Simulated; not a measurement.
`C[O][Al]([NH2])[O]C`. The species carries charge 0 and has multiplicity 1.

Cartesian coordinates in Å:
```
C 1.339 1.649 0.830
O 0.509 1.389 -0.256
Al -0.476 0.167 -0.857
N -1.313 0.461 -2.372
O -0.714 -1.317 -0.106
C -0.309 -2.011 1.031
H 2.368 1.818 0.492
H 1.007 2.553 1.354
H 1.357 0.829 1.558
H -1.243 1.311 -2.905
H -1.924 -0.199 -2.821
H 0.231 -2.922 0.750
H 0.349 -1.419 1.679
H -1.181 -2.309 1.624
```

(1) List the harmonic frequencies (cm⁻¹, unscaled) at PBE0-D4/def2-TZVP. (Best estimate.)

Results:

(1) The program gave: 33i, 46, 66, 93, 94, 103, 186, 282, 305, 328, 354, 576, 650, 804, 883, 1184, 1187, 1192, 1193, 1247, 1254, 1486, 1490, 1492, 1496, 1499, 1506, 1561, 2998, 3002, 3057, 3061, 3069, 3070, 3631, 3724.

Wall time of a run on this molecule: PBE0-D4/def2-TZVP vibrational analysis, 5.1 min. It ran on 4 threads of Arm Neoverse V2. Shared host; development build.
